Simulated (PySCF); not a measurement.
Radial density of Sg⁶⁹⁺ (seaborgium, charge +69)

B2PLYP, [Kr] 4d1, 2D determinant. All numbers are calculated (PySCF 2.14, the non-relativistic Hamiltonian (point nucleus), in an even-tempered Gaussian basis (17 s from 12 bohr⁻², ratio 2.5; 11 p from 16 bohr⁻², ratio 2.5; 8 d from 16 bohr⁻², ratio 2.5; 4 f from 64 bohr⁻², ratio 2.7; 3 g from 96 bohr⁻², ratio 2.7)).

```tsv
r (bohr)	4πr²ρ (e/bohr)	4πr²(ρα − ρβ)
0.000242	0.6067	0.0000
0.000408	1.657	0.0000
0.000686	4.421	0.0000
0.00115	11.33	0.0000
0.00194	27.13	-0.0001
0.00326	58.03	-0.0001
0.00549	103.0	-0.0002
0.00923	136.7	0.0005
0.0155	131.9	0.0130
0.0261	151.6	0.1469
0.0439	197.1	0.9543
0.0739	160.2	2.2616
0.124	169.1	0.1442
0.209	57.23	4.2493
0.352	27.28	2.2271
0.592	0.2194	0.0233
```

A non-relativistic calculation at this Z misses sizeable relativistic shifts. Spin-orbit coupling, absent here, splits the open shell strongly.
